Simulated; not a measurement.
Problem. Cm, configuration [Rn] 5f7 6d1 7s1 7p1 (not the ground configuration). All-electron calculation, scalar-relativistic Kohn-Sham, PBE, spin-polarised, spherical densities, finite nucleus; open shells are filled with parallel spins first (spin-orbit coupling, left out, can overturn this in heavy ions); Fermi nuclear charge, rms radius 5.8153 fm. Program: a radial shooting solver on a logarithmic mesh with Libxc functionals. Some entries of the table are withheld. Estimate them.

| orbital | occ. | eigenvalue (eV) | <1/r> (bohr^-1) | <r^2> (bohr^2) |
|---|---|---|---|---|
| 1s up | 1 | -128703.1 | 132.6 | 0.0002317 |
| 1s down | 1 | -128703.1 | 132.6 | 0.0002317 |
| 2s up | 1 | -24470.38 | 31.29 | 0.003441 |
| 2s down | 1 | -24470.34 | 31.29 | 0.003441 |
| 2p up | 3 | -20026.59 | 25.51 | 0.003149 |
| 2p down | 3 | -20026.55 | 25.51 | 0.003149 |
| 3s up | 1 | -6267.158 | 11.49 | 0.02205 |
| 3s down | 1 | -6266.326 | 11.49 | 0.02205 |
| 3p up | 3 | -5045.543 | 9.879 | 0.02404 |
| 3p down | 3 | -5044.667 | 9.880 | 0.02404 |
| 3d up | 5 | -4051.217 | 9.118 | 0.02010 |
| 3d down | 5 | -4050.525 | 9.118 | 0.02009 |
| 4s up | 1 | -1639.889 | 5.030 | 0.1008 |
| 4s down | 1 | -1639.346 | 5.028 | 0.1008 |
| 4p up | 3 | -1241.287 | 4.376 | 0.1189 |
| 4p down | 3 | -1240.837 | 4.376 | 0.1189 |
| 4d up | 5 | -863.1717 | 3.952 | 0.1291 |
| 4d down | 5 | -862.6693 | 3.952 | 0.1290 |
| 4f up | 7 | -471.3692 | 3.613 | 0.1250 |
| 4f down | 7 | -470.5665 | 3.613 | 0.1249 |
| 5s up | 1 | -375.3404 | 2.298 | 0.4215 |
| 5s down | 1 | -372.6920 | 2.306 | 0.4192 |
| 5p up | 3 | -249.8042 | 1.969 | 0.5393 |
| 5p down | 3 | -246.3588 | 1.978 | 0.5358 |
| 5d up | 5 | -123.6845 | 1.647 | 0.7367 |
| 5d down | 5 | -119.5249 | 1.656 | 0.7320 |
| 6s up | 1 | -58.6061 | 0.9877 | 2.009 |
| 6s down | 1 | -54.4745 | 0.9770 | 2.046 |
| 6p up | 3 | -28.3874 | 0.7748 | (1) |
| 6p down | 3 | -25.0900 | 0.7602 | (2) |
| 5f up | 7 | (3) | 1.097 | 1.814 |
| 7s up | 1 | -5.9492 | (4) | 15.20 |
| 5f down | 0 | (5) | 1.078 | 1.968 |
| 6d up | 1 | -3.7218 | 0.4402 | 10.38 |
| 7p up | 1 | -2.0629 | 0.2305 | 32.99 |

Solution. 
(1) 6p up <r^2> (bohr^2): 3.144
(2) 6p down <r^2> (bohr^2): 3.247
(3) 5f up eigenvalue (eV): -9.5686
(4) 7s up <1/r> (bohr^-1): 0.3402
(5) 5f down eigenvalue (eV): -5.2964

The run behind this took 0.39 s on one thread (processor not recorded).
